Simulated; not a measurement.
Reactions of C₄H₆Te, SMILES `C=CC(=C)[TeH]`.

Program: an electronic-structure code. Geometries: PBE0-D4/def2-TZVP. ΔE: electronic, gas phase. CBS: MP2 limit from def2 TZ/QZ plus the TZ coupled-cluster correction, frozen cores. This one scheme is used for every species. Functionals use def2-TZVPP. B3LYP here is the variant with VWN-RPA as its local correlation; programs differ in this. def2 core potentials past Kr. For Ge, Te outer-core shells are correlated without core-valence functions, which leaves a few kJ/mol of doubt a bond. Scalar relativity is left out up to krypton. One conformer a species, not always the lowest.

```csv
reaction,CCSD(T)/CBS(def2) (kcal/mol)
`C=CC(=C)[TeH]` + `C1=NC1` → `[TeH]C1=NC1` + `C=CC=C`,-4.7
`C=CC(=C)[TeH]` + `O[SiH2]CCl` → `O[SiH2]C[TeH]` + `C=CC(=C)Cl`,-5.8
`C=CC(=C)[TeH]` + `NBO` → `NB(O)[TeH]` + `C=CC=C`,?
`C=CC(=C)[TeH]` + `[OH][GeH3]` → `[GeH3][TeH]` + `C=CC(=C)O`,-4.7
`C=CC(=C)[TeH]` + `[AlH2][CH2][SiH3]` → `[SiH3][CH2][AlH][TeH]` + `C=CC=C`,-39.1
`C=CC(=C)[TeH]` + `FC[SiH3]` → `FC([SiH3])[TeH]` + `C=CC=C`,-0.4
`C=CC(=C)[TeH]` + `CCF` → `FC[TeH]` + `C=CC(=C)C`,2.9
`C=CC(=C)[TeH]` + HCl → `C=CC(=C)Cl` + H₂Te,?
```

Q: Fill in the missing values. (Estimate.)

A: The calculation gave: `C=CC(=C)[TeH]` + `NBO` → `NB(O)[TeH]` + `C=CC=C`: -14.5 kcal/mol; `C=CC(=C)[TeH]` + HCl → `C=CC(=C)Cl` + H₂Te: +6.1 kcal/mol.

Largest T1 diagnostic: 0.012, for `[TeH]C1=NC1`.

Wall times of runs on species here (2 to 13 atoms): PBE0-D4/def2-TZVPP single point (21 runs), 0.2 to 4.1 s each; PBE0-D4/def2-TZVP vibrational analysis (16 runs), 1.5 s to 2.8 min each. They ran on 2 to 4 threads of various AMD EPYC, Arm Neoverse and Intel Xeon processors (where recorded). Some hosts were shared, and the program was a development build.
